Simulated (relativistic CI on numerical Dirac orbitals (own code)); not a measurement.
Line list: Electric-dipole lines, Lv XIV

Calculated at this level of theory: Dirac-Coulomb-Breit CI, orbitals from a KLI potential per configuration, model QED (radiative potential, 1s self-energy scaled to tabulated hydrogen-like ionisation energies up to Z = 110 and extrapolated), unscaled Slater integrals (own radial code, finite nucleus).

Configuration list (outside the closed core [Xe] 4f14 5d10 5f14 6s2): 6p6 6d3, 6p6 6d2 7s, 6p6 6d2 6f, 6p5 6d4, 6p6 6d2 7p, 6p6 6d 7s 7p, 6p6 6d 6f 7s, 6p6 6d2 6g, 6p6 6d2 5g, 6p6 6d2 7d, 6p6 6d 7s2, 6p6 6f 7s2, 6p6 7s2 7p, 6p6 6g 7s2, 6p6 5g 7s2, 6p6 6d 6f2, 6p6 6f2 7s, 6p6 6f3, 6p6 6f2 7p, 6p6 6f2 6g, 6p6 5g 6f2, 6p6 6d 5g2, 6p6 5g2 7s, 6p6 5g2 6f, 6p6 5g2 7p, 6p6 5g2 6g, 6p6 5g3, 6p6 6d 5g 7s, 6p6 5g 6f 7s, 6p6 5g 7s 7p, 6p6 5g 6g 7s, 6p6 6d 7p2, 6p6 7s 7p2, 6p6 6f 7p2, 6p6 7p3, 6p6 6g 7p2, 6p6 5g 7p2. Double excitations out of closed p, d and f shells are left out; levels of such configurations are missing from the list, as are those of other unlisted configurations, and high levels can miss mixing partners. These lack a partner that the ground configuration has and come out too high: 6p6 6d2 7d.

| λ vac (Å) | Lower | Upper | A (s⁻¹) | E lower (cm⁻¹) | E upper (cm⁻¹) |
| --- | --- | --- | --- | --- | --- |
| 145.48 | 6p6 6d3 4F_3/2 [1] | 6p6 6d2 6f 4G°_5/2 [198] | 8.81e+11 | 0 | 687402 |
| 145.59 | 6p6 6d3 4F_3/2 [1] | 6p6 6d2 6f 4P°_5/2 [197] | 1.74e+11 | 0 | 686849 |
| 146.80 | 6p6 6d3 4F_3/2 [1] | 6p5 6d4 2D°_5/2 [188] | 4.56e+10 | 0 | 681219 |
| 157.89 | 6p6 6d3 4F_3/2 [1] | 6p5 6d4 4D°_1/2 [124] | 1.19e+11 | 0 | 633364 |
| 158.42 | 6p6 6d3 4F_5/2 [2] | 6p5 6d4 2D°_5/2 [188] | 1.06e+11 | 49999 | 681219 |
| 158.57 | 6p6 6d3 4F_5/2 [2] | 6p5 6d4 2F°_7/2 [187] | 1.78e+11 | 49999 | 680645 |
| 158.62 | 6p6 6d3 4F_3/2 [1] | 6p5 6d4 4D°_1/2 [118] | 3.45e+11 | 0 | 630441 |
| 160.02 | 6p6 6d3 2G_7/2 [4] | 6p6 6d2 6f 4G°_5/2 [198] | 4.36e+10 | 62477 | 687402 |
| 160.17 | 6p6 6d3 4P_3/2 [3] | 6p5 6d4 2D°_5/2 [188] | 1.30e+11 | 56866 | 681219 |
| 161.62 | 6p6 6d3 2G_7/2 [4] | 6p5 6d4 2D°_5/2 [188] | 4.87e+10 | 62477 | 681219 |
| 161.76 | 6p6 6d3 4F_5/2 [2] | 6p5 6d4 2D°_3/2 [177] | 9.51e+10 | 49999 | 668192 |
| 161.77 | 6p6 6d3 2G_7/2 [4] | 6p5 6d4 2F°_7/2 [187] | 6.68e+10 | 62477 | 680645 |
| 162.14 | 6p6 6d3 2H_9/2 [6] | 6p5 6d4 2F°_7/2 [187] | 7.27e+10 | 63890 | 680645 |
| 163.58 | 6p6 6d3 4P_3/2 [3] | 6p5 6d4 2D°_3/2 [177] | 8.54e+10 | 56866 | 668192 |
| 165.18 | 6p6 6d3 4P_1/2 [5] | 6p5 6d4 2D°_3/2 [177] | 8.53e+10 | 62780 | 668192 |
| 191.60 | 6p6 6d3 4F_5/2 [2] | 6p6 6d2 7p 4F°_3/2 [71] | 3.17e+10 | 49999 | 571920 |
| 191.76 | 6p6 6d3 2H_9/2 [6] | 6p6 6d2 6f 4I°_11/2 [80] | 1.60e+10 | 63890 | 585381 |
| 192.56 | 6p6 6d3 4F_7/2 [8] | 6p6 6d2 7p 4D°_5/2 [119] | 4.30e+10 | 111312 | 630623 |
| 195.56 | 6p6 6d3 2G_7/2 [4] | 6p6 6d2 7p 4F°_5/2 [72] | 3.64e+10 | 62477 | 573834 |
| 195.86 | 6p6 6d3 2H_9/2 [6] | 6p6 6d2 7p 2G°_7/2 [73] | 4.53e+10 | 63890 | 574458 |
| 245.04 | 6p6 6d3 2G_7/2 [4] | 6p6 6d2 7p 2F°_7/2 [46] | 1.35e+10 | 62477 | 470571 |
| 245.89 | 6p6 6d3 2H_9/2 [6] | 6p6 6d2 7p 2F°_7/2 [46] | 1.96e+10 | 63890 | 470571 |
| 248.77 | 6p6 6d3 2G_7/2 [4] | 6p6 6d2 7p 2D°_5/2 [44] | 2.59e+10 | 62477 | 464462 |
| 249.88 | 6p6 6d3 2H_9/2 [6] | 6p6 6d2 7p 2H°_9/2 [43] | 1.95e+10 | 63890 | 464084 |
| 249.93 | 6p6 6d3 4F_5/2 [2] | 6p6 6d2 7p 4F°_5/2 [40] | 1.51e+10 | 49999 | 450118 |
| 250.77 | 6p6 6d3 4F_3/2 [1] | 6p6 6d2 7p 2D°_3/2 [36] | 3.79e+10 | 0 | 398778 |
| 255.45 | 6p6 6d3 2H_11/2 [13] | 6p6 6d2 7p 2G°_9/2 [50] | 2.22e+10 | 129504 | 520973 |
| 305.68 | 6p6 6d2 7s 4F_7/2 [23] | 6p6 6d2 7p 4G°_9/2 [117] | 3.34e+10 | 302096 | 629233 |
| 306.75 | 6p6 6d2 7s 2G_9/2 [27] | 6p6 6d2 7p 2H°_11/2 [143] | 1.93e+10 | 319656 | 645653 |
| 309.83 | 6p6 6d2 7s 4F_5/2 [21] | 6p6 6d2 7p 2G°_7/2 [73] | 3.46e+10 | 251700 | 574458 |

Terms are leading LS components. Brackets give the number of a level in order of energy, since labels repeat. The list gives strong lines, with weight on those to low levels, without lines whose two gauges differ by over a factor of 2.5, among the lowest 200 of 2298 levels, so that lines to higher ones, which can be the strongest, are missing. Levels whose partners in the same complex of configurations lie outside the list can be far off, and so can their lines. Rates are taken at the computed energies, electric ones in the length gauge.

At this charge energies of transitions that change n are usually good to better than 1 %, and those within a shell (Δn = 0) to a few per cent. Terms inside the open d or f shell come out 10 to 20 % too wide with unscaled integrals. Levels and lines within the n = 5 or 6 shells can be off by up to 10 % or somewhat more, and those that change n by about 2 %, since core polarisation is missing.

LS names give the leading component of a level, which can be under half, so a name can repeat, a term be missing and a line seem to break the LS rules.

Time and hardware: the calculation behind this needed 9.1 s (wall time) on one thread of Arm Neoverse N1. The host was shared with other jobs.
